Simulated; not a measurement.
Reaction: C3H5Cl (SMILES C/C=C/Cl) → C3H5Cl (2-chloroprop-1-ene, SMILES C=C(C)Cl)
Each species at its own B3LYP-D3(BJ)/def2-TZVP minimum.

Total energies in hartree. Open shells are spin-unrestricted; no spin-orbit coupling. Correlated methods leave the cores frozen. No relativity.

```tsv
species	HF/cc-pV(T+d)Z	CCSD(T)/cc-pV(T+d)Z	HF/cc-pV(Q+d)Z	CCSD(T)/cc-pV(Q+d)Z	CCSD(T)/cc-pV(D+d)Z	CCSDT(Q)/cc-pV(D+d)Z
1: C3H5Cl (SMILES C/C=C/Cl)	-576.05468	-576.81994	-576.06579	-576.87784	-576.62393	-576.62624
2: C3H5Cl (2-chloroprop-1-ene, SMILES C=C(C)Cl)	-576.05678	-576.82322	-576.06790	-576.88126	-576.62673	-576.62901
```

Question: Work out the isomerisation energy (0 K, harmonic B3LYP-D3(BJ) zero-point energies) in kcal/mol: take Hartree-Fock from cc-pV(Q+d)Z, extrapolate the CCSD(T) correlation energy as X^-3 (X = 3, 4), and add CCSDT(Q) - CCSD(T) in cc-pV(D+d)Z. The further terms named in the bracket sum to +0.00000 hartree. 1 hartree = 627.51 kcal/mol.

Answer: 
Species 1: correlation (64·(-0.81205) - 27·(-0.76526))/37 = -0.84619; step -0.00231; E1 = -576.06579 + (-0.84619) + (-0.00231) = -576.91429
Species 2: correlation (64·(-0.81336) - 27·(-0.76644))/37 = -0.84760; step -0.00228; E2 = -576.06790 + (-0.84760) + (-0.00228) = -576.91778
-1·E1 +1·E2 +0.00000 = -0.00349 hartree = -2.2 kcal/mol.
